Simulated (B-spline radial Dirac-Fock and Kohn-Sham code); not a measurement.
## X-ray scattering factor of Lr⁴⁶⁺

System: the Lr⁴⁶⁺ ion, configuration 1s2 2s2 2p6 3s2 3p6 3d10 4s2 4p6 4d10 4f11.

Method: relativistic Hartree-Fock (Dirac-Fock) wave functions, averaged over the configuration. Computed with a radial atomic solver. f₀ is the Fourier transform of the spherical electron density, S the Waller-Hartree incoherent function, and s = sin θ/λ. The electron scattering factor follows from the Mott-Bethe formula f_e = 0.023934 Å⁻¹·(Z − f₀)/s².

```tsv
s (Å⁻¹)	f₀	S	f_e (Å)
0	57.000	0.000	–
0.06	56.923	0.054	306.332
0.07	56.896	0.074	225.195
0.09	56.828	0.122	136.430
0.11	56.743	0.182	91.496
0.13	56.642	0.253	65.653
0.17	56.390	0.431	38.601
0.21	56.073	0.654	25.468
0.26	55.587	0.994	16.787
0.32	54.880	1.487	11.247
0.39	53.892	2.169	7.727
0.48	52.388	3.197	5.258
0.6	50.031	4.779	3.522
0.74	46.894	6.837	2.452
0.92	42.493	9.646	1.711
1.13	37.239	12.919	1.233
1.4	30.941	16.850	0.880
1.73	24.668	21.089	0.626
2.14	19.358	25.643	0.437
2.65	15.634	30.532	0.298
3.28	13.038	35.484	0.200
4.06	10.522	39.980	0.134
5.02	7.917	43.755	0.090
```

f₀ starts at the number of electrons, 57, and has fallen to half at s ≈ 1.53 Å⁻¹. The sum of ⟨r²⟩ over the electrons is 2.887 bohr². For an ion f_e diverges as s goes to zero, because of the net charge.
